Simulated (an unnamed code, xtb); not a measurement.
One start, two levels: C2H9FSi2 (intended: SMILES CC(F)([SiH3])[SiH3]), every atom displaced at random, sigma 0.10 A.

```xyz
14

C      1.4361    -0.1558     0.5373
C      0.3193    -0.1678    -0.2818
F      0.2773    -1.5827    -0.8173
Si    -1.4486    -0.5480     1.1056
Si    -0.1240     0.8067    -1.4544
H      2.2618    -0.2804     0.0739
H      1.3714     0.6883     0.9686
H      1.5724    -1.0449     1.4066
H     -2.6980    -0.6220     0.1318
H     -1.2289     0.6640     1.6273
H     -1.0570    -1.7466     1.8194
H     -1.3721     0.8450    -2.1939
H      0.9943     0.9572    -2.2510
H     -0.3037     2.1872    -0.6720
```
Charge 0, spin multiplicity 1.

With GFN2-xTB in xtb the first stationary point (minimum) lies 114.8 kcal/mol below the start; the intended bonds are there; point group Cs.

What does PBE0/def2-TZVP, restricted in the unnamed code give from the same start?

The same connectivity: the first stationary point (minimum) lies 110.5 kcal/mol below the start; the intended bonds are there; point group Cs.
Bond lengths (Å): C1–C2 1.518, C1–H6 1.094, C1–H7 1.093, C1–H8 1.094, C2–F3 1.422, C2–Si4 1.904, C2–Si5 1.903, Si4–H9 1.484, Si4–H10 1.488, Si4–H11 1.486, Si5–H12 1.484, Si5–H13 1.487, Si5–H14 1.488; angles (°): C2–C1–H6 111.0, C2–C1–H7 110.4, C2–C1–H8 111.0, H6–C1–H7 108.1, H6–C1–H8 108.1, H7–C1–H8 108.1, C1–C2–F3 107.8, C1–C2–Si4 111.8, C1–C2–Si5 111.8, F3–C2–Si4 106.0, F3–C2–Si5 106.0, Si4–C2–Si5 112.8, C2–Si4–H9 110.2, C2–Si4–H10 108.9 (the first ones only). PBE0: Another start of this set ends 72.2 kcal/mol lower at this level (C[Si](C)(F)[SiH3]; Cs). Bonds are judged by distance (1.2 times the sum of covalent radii, 1.32 for bridging hydrogen, 1.5 where pieces are held stiffly; atoms across a flat four-ring of two O, N, S or halogen bridges, and doubly bridged s-block atoms, are not joined).
